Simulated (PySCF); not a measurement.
Isomers of C5H13FSi.

All values: PBE0/pcSseg-1 (PySCF) at GFN2-xTB geometries, gas phase, one conformer each.

Task: Rank by dipole moment, lowest first.
A. `[CH3:1][CH:2]([CH3:3])[SiH2:4][C@@H:5]([CH3:6])[F:7]` with C1–C2–Si4–C5 -64°, C2–Si4–C5–C6 176°
B. `[CH3:1][CH:2]([CH3:3])[C@H:4]([F:5])[CH2:6][SiH3:7]` with C1–C2–C4–F5 179°, C2–C4–C6–Si7 57°
C. `[CH3:1][SiH2:2][CH2:3][C:4]([CH3:5])([CH3:6])[F:7]` with C1–Si2–C3–C4 162°, Si2–C3–C4–C5 61°
D. `[CH3:1][CH2:2][SiH:3]([CH2:4][CH3:5])[CH2:6][F:7]` with C1–C2–Si3–C4 -61°, C2–Si3–C4–C5 179°, C2–Si3–C6–F7 -174°

Result: A (1.53 D), B (1.78 D), C (1.95 D), D (2.15 D).

Task: Rank by the highest IAO charge on any atom, highest value first.
A. `[CH3:1][SiH2:2][CH2:3][C:4]([CH3:5])([CH3:6])[F:7]` with C1–Si2–C3–C4 162°, Si2–C3–C4–C5 61°
B. `[CH3:1][CH:2]([CH3:3])[CH2:4][CH2:5][SiH2:6][F:7]` with C1–C2–C4–C5 -63°, C2–C4–C5–Si6 -58°, C4–C5–Si6–F7 85°
C. `[CH3:1][C@H:2]([F:3])[CH2:4][CH2:5][CH2:6][SiH3:7]` with C1–C2–C4–C5 -177°, C2–C4–C5–C6 180°, C4–C5–C6–Si7 179°
D. `[CH3:1][CH:2]([CH3:3])[C@H:4]([F:5])[CH2:6][SiH3:7]` with C1–C2–C4–F5 179°, C2–C4–C6–Si7 57°
E. `[CH3:1][CH:2]([CH3:3])[SiH2:4][C@@H:5]([CH3:6])[F:7]` with C1–C2–Si4–C5 -64°, C2–Si4–C5–C6 176°
F. `[CH3:1][CH2:2][SiH:3]([CH2:4][CH3:5])[CH2:6][F:7]` with C1–C2–Si3–C4 -61°, C2–Si3–C4–C5 179°, C2–Si3–C6–F7 -174°

Result: B (+1.075 e), F (+0.895 e), A (+0.758 e), E (+0.731 e), C (+0.602 e), D (+0.587 e).

Task: Rank by HOMO–LUMO gap, highest first.
A. `[CH3:1][CH2:2][C:3]([CH3:4])([CH3:5])[SiH2:6][F:7]` with C1–C2–C3–C4 178°, C2–C3–Si6–F7 45°
B. `[CH3:1][CH:2]([CH3:3])[SiH2:4][C@@H:5]([CH3:6])[F:7]` with C1–C2–Si4–C5 -64°, C2–Si4–C5–C6 176°
C. `[CH3:1][CH:2]([CH3:3])[CH2:4][CH2:5][SiH2:6][F:7]` with C1–C2–C4–C5 -63°, C2–C4–C5–Si6 -58°, C4–C5–Si6–F7 85°
D. `[CH3:1][SiH2:2][C@@H:3]([CH3:4])[CH2:5][CH2:6][F:7]` with C1–Si2–C3–C4 -73°, Si2–C3–C5–C6 61°, C3–C5–C6–F7 -75°
E. `[CH3:1][SiH2:2][CH2:3][CH2:4][C@H:5]([CH3:6])[F:7]` with C1–Si2–C3–C4 178°, Si2–C3–C4–C5 -179°, C3–C4–C5–C6 -177°

Result: E (9.37 eV), D (9.21 eV), C (9.03 eV), B (8.79 eV), A (8.50 eV).

All values together:

```tsv
SMILES	μ (D)	HOMO (eV)	LUMO (eV)	lowest IAO charge (e)	highest IAO charge (e)	lowest Hirshfeld charge (e)	highest Hirshfeld charge (e)
CCC(C)(C)[SiH2]F	1.87	-8.09	0.41	-0.544 (F)	+1.059 (Si)	-0.207 (F)	+0.416 (Si)
CC[SiH](CC)CF	2.15	-7.95	1.09	-0.537 (C)	+0.895 (Si)	-0.157 (C)	+0.369 (Si)
C[SiH2][C@@H](C)CCF	1.94	-8.02	1.19	-0.716 (C)	+0.750 (Si)	-0.214 (C)	+0.328 (Si)
CC(C)CC[SiH2]F	1.85	-8.52	0.51	-0.565 (C)	+1.075 (Si)	-0.208 (F)	+0.428 (Si)
CCC[C@@H]([SiH3])CF	1.88	-8.20	0.89	-0.415 (C)	+0.591 (Si)	-0.116 (C)	+0.304 (Si)
CC(C)[SiH2][C@@H](C)F	1.53	-7.85	0.93	-0.431 (C)	+0.731 (Si)	-0.128 (C/F)	+0.330 (Si)
CC(C)[C@H](F)C[SiH3]	1.78	-8.50	0.98	-0.552 (C)	+0.587 (Si)	-0.166 (C)	+0.308 (Si)
CCC[Si@H](F)CC	1.92	-8.12	0.85	-0.562 (C)	+1.211 (Si)	-0.215 (F)	+0.444 (Si)
C[C@H](F)CCC[SiH3]	1.99	-8.33	0.91	-0.530 (C)	+0.602 (Si)	-0.154 (C)	+0.315 (Si)
C[SiH2]CC[C@H](C)F	1.47	-8.20	1.17	-0.716 (C)	+0.769 (Si)	-0.213 (C)	+0.348 (Si)
C[SiH2]CC(C)(C)F	1.95	-8.38	1.08	-0.713 (C)	+0.758 (Si)	-0.213 (C)	+0.341 (Si)
```

Conformers: `[CH3:1][CH2:2][C:3]([CH3:4])([CH3:5])[SiH2:6][F:7]` with C1–C2–C3–C4 178°, C2–C3–Si6–F7 45°; `[CH3:1][CH2:2][SiH:3]([CH2:4][CH3:5])[CH2:6][F:7]` with C1–C2–Si3–C4 -61°, C2–Si3–C4–C5 179°, C2–Si3–C6–F7 -174°; `[CH3:1][SiH2:2][C@@H:3]([CH3:4])[CH2:5][CH2:6][F:7]` with C1–Si2–C3–C4 -73°, Si2–C3–C5–C6 61°, C3–C5–C6–F7 -75°; `[CH3:1][CH:2]([CH3:3])[CH2:4][CH2:5][SiH2:6][F:7]` with C1–C2–C4–C5 -63°, C2–C4–C5–Si6 -58°, C4–C5–Si6–F7 85°; `[CH3:1][CH2:2][CH2:3][C@@H:4]([SiH3:5])[CH2:6][F:7]` with C1–C2–C3–C4 -174°, C2–C3–C4–Si5 164°, C3–C4–C6–F7 -69°; `[CH3:1][CH:2]([CH3:3])[SiH2:4][C@@H:5]([CH3:6])[F:7]` with C1–C2–Si4–C5 -64°, C2–Si4–C5–C6 176°; `[CH3:1][CH:2]([CH3:3])[C@H:4]([F:5])[CH2:6][SiH3:7]` with C1–C2–C4–F5 179°, C2–C4–C6–Si7 57°; `[CH3:1][CH2:2][CH2:3][Si@H:4]([F:5])[CH2:6][CH3:7]` with C1–C2–C3–Si4 178°, C2–C3–Si4–F5 -59°, C3–Si4–C6–C7 -68°; `[CH3:1][C@H:2]([F:3])[CH2:4][CH2:5][CH2:6][SiH3:7]` with C1–C2–C4–C5 -177°, C2–C4–C5–C6 180°, C4–C5–C6–Si7 179°; `[CH3:1][SiH2:2][CH2:3][CH2:4][C@H:5]([CH3:6])[F:7]` with C1–Si2–C3–C4 178°, Si2–C3–C4–C5 -179°, C3–C4–C5–C6 -177°; `[CH3:1][SiH2:2][CH2:3][C:4]([CH3:5])([CH3:6])[F:7]` with C1–Si2–C3–C4 162°, Si2–C3–C4–C5 61°.

Timing: 11 timed runs behind this (PBE0/pcSseg-1 NMR shielding; inputs of 20 atoms) took 34 to 71 s of wall time each (median 56 s), on one thread of Arm Neoverse N1 or Arm Neoverse V1. The hosts were shared with other jobs, which can slow a run.
